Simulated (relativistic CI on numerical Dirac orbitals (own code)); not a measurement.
# One change at a time: Fr⁹⁺

Base calculation: Dirac-Coulomb-Breit CI, orbitals from a KLI potential per configuration, a model potential for QED, unscaled Slater integrals.

CI space (outside the closed core [Kr] 4d10 4f14): 5s²5p⁶5d¹⁰, 5s²5p⁶5d⁹6s, 5s²5p⁶5d⁹5f, 5s²5p⁶5d⁹6p, 5s²5p⁶5d⁹5g, 5s²5p⁶5d⁹6d, 5s²5p⁵5d¹⁰5f, 5s²5p⁶5d⁹7s, 5s²5p⁶5d⁹7p, 5s²5p⁶5d⁹6f, 5s²5p⁶5d⁹7d, 5s²5p⁵5d¹⁰5g, 5s²5p⁶5d⁹8s, 5s²5p⁵5d¹⁰6s, 5s²5p⁶5d⁹8p, 5s²5p⁶5d⁹7f, 5s5p⁶5d¹⁰5f, 5s²5p⁵5d¹⁰6p, 5s5p⁶5d¹⁰5g, 5s²5p⁵5d¹⁰6d. Double excitations out of closed p, d and f shells are left out; levels of such configurations are missing from the list, as are those of other unlisted configurations, and high levels can miss mixing partners.

The lowest level and the first level of each name with at least 55 % of one term (blank where a level has no safe partner in the second run):

```tsv
Level	Base (cm⁻¹)	Shift (cm⁻¹)
5s²5p⁶5d¹⁰ ¹S0	0	0
5s²5p⁶5d⁹6s ³D3	333742	+701
5s²5p⁶5d⁹6s ³D1	375540	+698
5s²5p⁶5d⁹6p ³P°2	470304	+1682
5s²5p⁶5d⁹6p ³F°2	513685	+685
5s²5p⁶5d⁹6p ³F°4	537511	+639
5s²5p⁶5d⁹6p ¹D°2	542855	+635
5s²5p⁶5d⁹6p ¹P°1	543111	+2462
5s²5p⁶5d⁹6p ³D°3	548489	+95
5s²5p⁶5d⁹6p ³P°0	571527	+1835
5s²5p⁶5d⁹6p ³D°2	588855	+225
5s²5p⁶5d⁹5f ³P°0	605394	-903
5s²5p⁶5d⁹5f ³P°1	610119	-584
5s²5p⁶5d⁹5f ³P°2	618885	-439
5s²5p⁶5d⁹5f ³H°6	622666	+108
5s²5p⁶5d⁹5f ³H°5	624775	+68
5s²5p⁶5d⁹5f ³F°4	635293	-315
5s²5p⁶5d⁹5f ³G°5	641312	-112
5s²5p⁶5d⁹5f ³D°1	649637	-290
5s²5p⁶5d⁹5f ³H°4	665498	-64
5s²5p⁶5d⁹5f ³F°2	672871	-457
5s²5p⁶5d⁹6d ³S1	725626	+1600
```

At this charge transitions that keep the count of f electrons are usually good to a few per cent. Levels and lines within the n = 5 or 6 shells can be off by up to 10 % or somewhat more, and those that change n by about 2 %, since core polarisation is missing. Levels that differ in their count of f electrons can be misplaced by several ten thousand cm⁻¹, since the correlation energy of f electrons is missing or only estimated; rates across such gaps can be off by orders of magnitude.

Question: One thing was changed in a second run, which moved the levels as shown. Which?
A. Breit term removed
B. configuration mixing switched off
C. P86 correlation estimate
D. QED terms removed

Answer: B. Configuration mixing switched off. Without mixing, levels that were pushed by configurations of the same parity and J return to their single-configuration places.

LS names give the leading component of a level, which can be under half, so a name can repeat, a term be missing and a line seem to break the LS rules.

Time and hardware: two timed runs behind this took 2.5 s of wall time each, on one thread of Intel Xeon 6975P-C (Granite Rapids). The hosts were shared, so the times are rough.
